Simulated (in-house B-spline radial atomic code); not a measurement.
Fr⁺. Computed with a B-spline radial atomic code. Model: all-electron spherical atom, spin shells full or empty, radial basis limit, no spin-orbit coupling, Breit or QED, empty-state partial waves extrapolated as (l+1/2)^-4, RPA, G0W0 and static COHSEX of the highest shell as one setting changes (uncorrelated shells keep exact exchange).

Without the two-electron picture change, core correlation of heavy ions comes too large.

Given: element Fr; charge 1; filled core Xe; hamiltonian one-electron scalar X2C; mean-field start PBE0; highest l of empty states 9; nuclear rms radius 5.6951 fm; highest mean-field shell 6p.

Shell: 4f 7 7, 5d 5 5, 6s 1 1, 6p 3 3 (electrons up and down).

| natural log step of frequency grid | RPA correlation energy (hartree) | G0W0 level (eV) | G0W0 minus most complete (meV) | RPA minus most complete (millihartree) | linearised minus solved G0W0 (meV) |
| --- | --- | --- | --- | --- | --- |
| 0.25 | -7.605 | -22.352 | 0 | 0 | -17 |
| 0.4 | -7.605 | -22.352 | 0 | 0 | -17 |
| 0.6 | ? | ? | ? | ? | ? |
| 0.9 | -7.6051 | -22.352 | 0 | 0 | -17 |
| 1.3 | -7.6074 | -22.355 | -3 | -2.4 | -17.2 |
| 1.8 | ? | ? | ? | ? | ? |
| 2.5 | -7.6259 | -22.293 | 59.5 | -20.9 | -13.2 |
| 3.5 | -7.6379 | -22.413 | -61.1 | -32.9 | -17.3 |

Task: What follows for natural log step of frequency grid = 0.6?

Result: RPA correlation energy -7.6051 hartree; G0W0 level -22.352 eV; G0W0 minus most complete 0 meV; RPA minus most complete 0 millihartree; linearised minus solved G0W0 -17 meV.

Task: What follows for natural log step of frequency grid = 1.8?

Result: RPA correlation energy -7.5792 hartree; G0W0 level -22.339 eV; G0W0 minus most complete 13.4 meV; RPA minus most complete 25.8 millihartree; linearised minus solved G0W0 -15.9 meV.

Timing: 8 timed runs behind this took 3.2 to 12 s of wall time each (median 4.2 s), on one thread of AMD EPYC 7R43 (Zen 3). The hosts were shared with other jobs.
